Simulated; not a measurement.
Reaction (cleavage of the Si–Si bond): `O=C[SiH2][SiH2]F` + NH₃ → `N[SiH2]C=O` + `F[SiH3]`

Gas-phase electronic energies from the program, PBE0-D4/def2-TZVP geometries. CCSD(T)/CBS is the MP2 limit (def2-TZVPP, def2-QZVPP) plus CCSD(T) − MP2 in def2-TZVPP, frozen cores. This one scheme is used for every species. DFT in def2-TZVPP. B3LYP here is the variant with VWN-RPA as its local correlation; programs differ in this. Each species was taken in one conformer, which may not be the lowest.

```tsv
level	ΔE (kJ/mol)
PBE0-D4	-43.2
B2PLYP	-60.4
PBE	-38.1
B3LYP	-57.4
HF/def2-TZVPP	-75.0
CCSD(T)/def2-TZVPP	-55.1
HF/def2-QZVPP	-76.2
MP2/def2-QZVPP	-64.2
```

**Question.** What does CCSD(T)/CBS give? (Estimate.)

**Answer.** The program gave: -55.3 kJ/mol. The listed levels differ from it by 12.1, -5.1, 17.2, -2.1, -19.7, 0.2, -20.9, -8.9 kJ/mol.

Largest T1 diagnostic among the species: 0.015.

From PBE to PBE0 (25 % exact exchange), in def2-TZVPP and without D4, ΔE moves by −7.1 kJ/mol. In def2-TZVPP, CCSD(T) changes the Hartree–Fock value by +19.9 kJ/mol (the triples alone add +2.9 kJ/mol) and MP2 changes it by +11.3 kJ/mol.

CCSD(T)/CBS has its own doubt, a few kJ/mol and more with outer-core shells, so smaller differences from it don't rank the levels.

Wall times of runs on species here (4 to 10 atoms): PBE0-D4/def2-TZVPP single point (4 runs), 0.46 to 2.8 s each; CCSD(T)/def2-TZVPP single point (4 runs), 1.4 s to 2.3 min each. They ran on 2 to 4 threads of AMD EPYC 7R13 or Arm Neoverse V1 (where recorded). Some hosts were shared with other jobs. The program was a development build.
